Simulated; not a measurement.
Results of a calculation; reference values are marked as such.
Coulomb parameter of the 5f shell of the californium ion Cf2+ in the model configuration [Rn] 5f9 7s1, as a second difference U = [E(n + 1) + E(n - 1) - 2 E(n)] / (1)^2 with all orbitals relaxed. "Bare": the charge of the atom changes with n. "Screened": the 7s shell takes up the change at fixed total charge, which measures U(5f,5f) + U(7s,7s) - 2 U(5f,7s). Level of theory: scalar-relativistic Kohn-Sham, PBE, spin-unpolarised, spherical densities, finite nucleus; Fermi nuclear charge, rms radius 5.84 fm (estimated from 0.836 A^(1/3) + 0.57 fm) (a radial shooting solver on a logarithmic mesh with Libxc functionals).

start: configuration [Rn] 5f9 7s1; E - E(n) (eV) 0.000
bare +1: configuration [Rn] 5f10 7s1; E - E(n) (eV) -17.324
bare -1: configuration [Rn] 5f8 7s1; E - E(n) (eV) 31.727
screened +1: configuration [Rn] 5f10; E - E(n) (eV) -5.020
screened -1: configuration [Rn] 5f8 7s2; E - E(n) (eV) 9.408

U(bare) = 14.403 eV, U(screened by 7s) = 4.389 eV, against the Slater integral F0(5f,5f) = 21.960 eV with frozen orbitals.

Timing: 5 timed runs behind this needed 0.15 to 0.16 s of wall time each (median 0.15 s), on one thread (processor not recorded).
